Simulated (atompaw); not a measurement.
How hard is this niobium PAW (atompaw) potential?

| Item | Value |
| --- | --- |
| Element | niobium (Nb) |
| Generator | atompaw 4.2.0.5 |
| Type | PAW |
| Functional | PBE |
| Relativity | scalar-relativistic |
| Frozen core | [Ar] 3d10 |
| Valence charge | 13 |
| Reference configuration | 4s2 4p6 4d4.5 5s0.5 5p0 |
| Partial waves | 4s (bound); 5s (bound); 4p (bound); 5p (bound, empty); 4d (bound); 4d channel at 0.55 Ry |
| Local potential | bessel scheme, radius 2.50 bohr |
| Core correction | smooth core density matched at 1.34 bohr |
| Augmentation charge | sinc compensation charge, radius 2.35 bohr; PAW radius 2.65 bohr; waves and projectors: bloechl |

The pseudo-atom Hamiltonian at the reference potential is diagonalised in spherical Bessel functions j_l(qr) that vanish at 20 bohr, with q² up to the cutoff. All-electron valence levels (Ry): 4s -4.2196, 5s -0.2717, 4p -2.4689, 5p -0.0719, 4d -0.1774.

How do the lowest levels (Ry) of each channel move with the cutoff, and are there ghosts?

| cutoff (Ry) | s #1 | s #2 | s #3 | p #1 | p #2 | p #3 | d #1 | d #2 | f #1 | Σ f·Δε (mRy) |
| --- | --- | --- | --- | --- | --- | --- | --- | --- | --- | --- |
| 8 | -4.0761 | -0.2535 | 0.0065 | -2.2286 | -0.0504 | 0.0579 | -0.0827 | 0.0555 | 0.0996 | 2164.0 |
| 10 | -4.1536 | -0.2639 | 0.0050 | -2.3312 | -0.0568 | 0.0549 | -0.1218 | 0.0529 | 0.0996 | 1212.4 |
| 15 | -4.2093 | -0.2708 | 0.0041 | -2.4449 | -0.0681 | 0.0502 | -0.1634 | 0.0510 | 0.0996 | 227.7 |
| 18 | -4.2175 | -0.2715 | 0.0040 | -2.4589 | -0.0702 | 0.0493 | -0.1736 | 0.0506 | 0.0996 | 81.2 |
| 25 | -4.2194 | -0.2716 | 0.0040 | -2.4681 | -0.0717 | 0.0488 | -0.1768 | 0.0504 | 0.0996 | 7.5 |
| 30 | -4.2195 | -0.2717 | 0.0040 | -2.4688 | -0.0718 | 0.0488 | -0.1773 | 0.0504 | 0.0996 | 1.4 |
| 40 | -4.2196 | -0.2717 | 0.0040 | -2.4689 | -0.0718 | 0.0488 | -0.1774 | 0.0504 | 0.0996 | 0.1 |
| 45 | -4.2196 | -0.2717 | 0.0040 | -2.4689 | -0.0718 | 0.0488 | -0.1774 | 0.0504 | 0.0996 | 0.0 |
| 400 | -4.2196 | -0.2717 | 0.0040 | -2.4689 | -0.0718 | 0.0488 | -0.1774 | 0.0504 | 0.0996 | 0.0 |

Result: no extra level below or beside the all-electron valence levels (s, p, d, f tested); 10 mRy is reached at 25 Ry and 1 mRy at 35 Ry.

Cost: the atompaw run behind this needed 5.2 s on one thread (processor not recorded).
